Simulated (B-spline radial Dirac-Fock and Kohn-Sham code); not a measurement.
## Scattering functions of Am⁸⁰⁺

System: Am⁸⁰⁺, [Ne] 3s2 3p3.

Model: relativistic Hartree-Fock (Dirac-Fock) wave functions, averaged over the configuration. Program: an atomic code on a B-spline grid. f₀ is the Fourier transform of the spherical electron density, S the Waller-Hartree incoherent function, and s = sin θ/λ. The electron scattering factor follows from the Mott-Bethe formula f_e = 0.023934 Å⁻¹·(Z − f₀)/s².

| s (Å⁻¹) | f₀ | S | f_e (Å) |
| --- | --- | --- | --- |
| 0 | 15.000 | 0.000 | – |
| 0.06 | 14.997 | 0.004 | 531.889 |
| 0.08 | 14.994 | 0.008 | 299.197 |
| 0.09 | 14.992 | 0.010 | 236.408 |
| 0.12 | 14.987 | 0.017 | 132.989 |
| 0.15 | 14.979 | 0.027 | 85.121 |
| 0.19 | 14.966 | 0.043 | 53.062 |
| 0.23 | 14.951 | 0.062 | 36.217 |
| 0.29 | 14.922 | 0.099 | 22.789 |
| 0.37 | 14.873 | 0.160 | 14.009 |
| 0.46 | 14.804 | 0.245 | 9.071 |
| 0.58 | 14.691 | 0.386 | 5.714 |
| 0.73 | 14.516 | 0.600 | 3.615 |
| 0.91 | 14.260 | 0.908 | 2.334 |
| 1.14 | 13.868 | 1.367 | 1.494 |
| 1.43 | 13.290 | 2.019 | 0.956 |
| 1.79 | 12.481 | 2.882 | 0.616 |
| 2.24 | 11.402 | 3.949 | 0.399 |
| 2.81 | 10.061 | 5.166 | 0.257 |
| 3.53 | 8.582 | 6.419 | 0.166 |
| 4.42 | 7.194 | 7.612 | 0.108 |
| 5.54 | 5.996 | 8.790 | 0.069 |
| 6.95 | 4.906 | 10.005 | 0.045 |

f₀ starts at the number of electrons, 15, and has fallen to half at s ≈ 4.22 Å⁻¹. The sum of ⟨r²⟩ over the electrons is 0.1271 bohr². For an ion f_e diverges as s goes to zero, because of the net charge.

Values without a named source are computed, but for edge energies of neutral atoms, which are taken from tables.
